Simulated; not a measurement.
Consider the silylene formation by 1,1-elimination: `BC[SiH](F)Cl` → `F[Si]Cl` + `BC`.

Computed with an electronic-structure code on PBE0-D4/def2-TZVP structures; ΔE is electronic, products minus reactants. CCSD(T)/CBS adds triple-zeta CCSD(T) − MP2 to the extrapolated MP2 energy (def2 sets, frozen cores). This one scheme is used for every species. DFT in def2-TZVPP. One conformer a species, not always the lowest.

(1) Is it downhill or uphill in electronic energy at CCSD(T)/CBS, and by how much? (An estimate is asked.)

(2) What do these levels give: revPBE-D4, B97M-V, PBE, r2SCAN0, LC-ωPBE, CCSD(T)/def2-SVP, HF/def2-TZVPP, SCS-MP2/def2-TZVPP, CCSD(T)/def2-TZVPP, HF/def2-QZVPP, MP2/def2-QZVPP, CCSD/CBS(def2)? (Best estimate.)

Largest T1 diagnostic among the species: 0.014.

Answers

(1) The program gave: Uphill: ΔE = +171.5 kJ/mol.

(2) Computed: revPBE-D4 156.5, B97M-V 166.1, PBE 147.3, r2SCAN0 186.4, LC-ωPBE 183.2, CCSD(T)/def2-SVP 156.3, HF/def2-TZVPP 161.0, SCS-MP2/def2-TZVPP 172.8, CCSD(T)/def2-TZVPP 167.5, HF/def2-QZVPP 160.7, MP2/def2-QZVPP 185.6, CCSD/CBS(def2) 170.4 kJ/mol.

From BLYP to BHLYP (50 % exact exchange), in def2-TZVPP and without D4, ΔE moves by +44.4 kJ/mol. The D4 term adds +16.7 kJ/mol with B3LYP and +9.1 kJ/mol with PBE0; it sums over pairs of atoms, weighted by their polarisabilities, and B3LYP, whose exchange is more repulsive, gets the larger term. In def2-TZVPP, CCSD(T) changes the Hartree–Fock value by +6.5 kJ/mol (the triples alone add +1.1 kJ/mol) and MP2 changes it by +22.4 kJ/mol.

B3LYP here is the variant with VWN-RPA as its local correlation; programs differ in this.

Wall times of runs on species here (3 to 10 atoms): CCSD(T)/def2-SVP single point (3 runs), 0.51 to 4.2 s each; LC-wPBE/def2-TZVPP single point (3 runs), 1 to 3.1 s each; CCSD(T)/def2-TZVPP single point (3 runs), 2.9 s to 2.1 min each; PBE0-D4/def2-TZVP vibrational analysis (3 runs), 9.5 s to 1.8 min each. They ran on 2 to 4 threads of AMD EPYC 7R13 or Arm Neoverse V2 (where recorded). Some hosts were shared, and the program was a development build.
